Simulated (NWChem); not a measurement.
System: Ga2H6; SMILES of its parts [GaH3].[GaH3]

Here is an NWChem input.

```
start job
memory heap 200 mb stack 900 mb global 1100 mb
geometry units angstroms noautosym nocenter noautoz
  Ga     1.296528     0.027351     0.003467
  Ga    -1.296528    -0.027351     0.003467
  H     -0.024844     1.181454     0.007446
  H      1.953029     0.040821     1.413730
  H      1.943512     0.040772    -1.411240
  H      0.024844    -1.181454     0.007446
  H     -1.953029    -0.040821     1.413730
  H     -1.943512    -0.040772    -1.411240
end
basis spherical
  * library 6-31g*
end
dft
  xc b3lyp
  iterations 150
end
property
  efieldgrad
end
task dft property
```

Geometry: optimised at PBE0/def2-SVP.

Vzz is the largest principal value of the second derivative of the potential at the nucleus (NWChem prints the opposite sign); η is the asymmetry. Non-relativistic.

Atoms are numbered as in the input.

Q: Predict the main results of this run. (B3LYP/6-31G* (spherical d).) Quantities: Vzz Ga2 (a.u.); η Ga2.

A: 
```yaml
Vzz Ga2 (a.u.): -1.634
"η Ga2": 0.70
```
